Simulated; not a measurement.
System: AlH3, net charge 0, triplet state. 
Structure (B3LYP-D3(BJ)/def2-TZVP minimum search):
```xyz
4

Al    -0.0999    -0.1304     0.1604
H      1.2990     0.2345     0.8184
H     -0.1687     1.0685    -1.2813
H      0.1679     0.3922    -1.6217
```
Charge 0, spin multiplicity 3.

Basis-set convergence of Hartree-Fock and MP2 correlation energies (hartree) with the program. Cores are frozen in MP2, double hybrids, RPA and coupled cluster. Open shells: UHF or UKS. Spin-orbit coupling is left out. Non-relativistic.

| basis | functions | E(HF) | E(corr, MP2) |
|---|---|---|---|
| def2-SVP | 33 | -243.46004 | -0.06723 |
| def2-TZVPP | 84 | -243.54854 | -0.08282 |
| def2-QZVPP | 160 | -243.55645 | -0.08793 |

### Question
Extrapolate the correlation energy of the two largest sets (X = 3 and 4) as X^-3.

### Answer
E(corr) = (64·(-0.08793) - 27·(-0.08282))/37 = -0.0917 Eh, an estimate of the basis-set limit. The largest set recovers 95.9 % of it.
